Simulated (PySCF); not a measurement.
A mixed set of molecules. Level of theory: PySCF 2.14.0, density-fitted response routines, TDDFT CAM-B3LYP/def2-SVPD, vertical, gas phase, core orbitals frozen in the response. Geometries: GFN2-xTB; one conformer of each isolated species. Triplets are in the Tamm–Dancoff approximation. 'Strongest' means the level of largest summed f among the lowest 8 singlets; it needn't be the same kind of state in each.

Question: Rank by computed HOMO–LUMO gap, lowest first.
A. `C=C=C(C)[Si@H](Cl)C=C`
B. `CO[SiH2]C(C=O)=C(F)F`
C. `c1(ccn(n1)C)Cl`
D. `CC1=PC=C(C#N)C=P1`
E. `CO[SiH2]C=C(F)F`

Answer: D (7.37 eV), B (8.60 eV), A (9.16 eV), C (9.49 eV), E (10.22 eV).

```json
{"SMILES": "Cc1pcc(C#N)cp1", "gap (eV)": "7.37", "α (au)": "124.7", "T1 (eV)": "2.80", "strongest (eV)": "5.16", "HOMO (eV)": "-8.97", "S1 (eV)": "4.05", "S1 mainly": "H→L (52%)"}
{"SMILES": "CO[SiH2]C(C=O)=C(F)F", "gap (eV)": "8.60", "α (au)": "81.6", "T1 (eV)": "3.54", "strongest (eV)": "6.13", "HOMO (eV)": "-9.52", "S1 (eV)": "4.07", "S1 mainly": "H→L (83%)"}
{"SMILES": "C=C=C(C)[Si@H](Cl)C=C", "gap (eV)": "9.16", "α (au)": "113.3", "T1 (eV)": "4.29", "strongest (eV)": "7.04", "HOMO (eV)": "-8.81", "S1 (eV)": "5.72", "S1 mainly": "H→L+1 (71%)"}
{"SMILES": "Cn1ccc(Cl)n1", "gap (eV)": "9.49", "α (au)": "73.3", "T1 (eV)": "4.63", "strongest (eV)": "7.64", "HOMO (eV)": "-8.34", "S1 (eV)": "6.38", "S1 mainly": "H→L (51%)"}
{"SMILES": "CO[SiH2]C=C(F)F", "gap (eV)": "10.22", "α (au)": "67.5", "T1 (eV)": "4.57", "strongest (eV)": "7.41", "HOMO (eV)": "-9.23", "S1 (eV)": "7.05", "S1 mainly": "H→L (42%)"}
```

H and L stand for HOMO and LUMO.

- `Cc1pcc(C#N)cp1`: Löwdin shares by element: HOMO (one of a set within 0.03 eV) carbon 39% or more, phosphorus 24% (atoms not listed hold the other 37%); LUMO phosphorus 42%, carbon 35% or more (atoms not listed hold the other 23%).
- `CO[SiH2]C(C=O)=C(F)F`: Löwdin shares by element: HOMO oxygen 49% or more, carbon 24% or more, hydrogen 8% or more (atoms not listed hold the other 18%); LUMO carbon 59% or more, oxygen 24% or more (atoms not listed hold the other 17%).
- `C=C=C(C)[Si@H](Cl)C=C`: Löwdin shares by element: HOMO carbon 70% or more, silicon 6% (atoms not listed hold the other 24%); LUMO carbon 57% or more, silicon 12%, chlorine 6% (atoms not listed hold the other 24%).
- `Cn1ccc(Cl)n1`: Löwdin shares by element: HOMO carbon 32% or more, chlorine 26%, nitrogen 22% or more (atoms not listed hold the other 21%); LUMO (one of a set within 0.03 eV) carbon 35% or more, nitrogen 24% (atoms not listed hold the other 40%).
- `CO[SiH2]C=C(F)F`: Löwdin shares by element: HOMO carbon 62% or more, fluorine 18% (atoms not listed hold the other 20%); LUMO silicon 26%, carbon 21% or more, oxygen 9%, hydrogen 8% or more (atoms not listed hold the other 35%).

Timing: 5 timed runs behind this (TDDFT CAM-B3LYP/def2-SVPD; inputs of 12 to 17 atoms) took 65 s to 2.7 min of wall time each (median 85 s), on one thread of Arm Neoverse N1 or Intel Xeon Platinum 8259CL (where recorded). Some hosts were shared with other jobs.
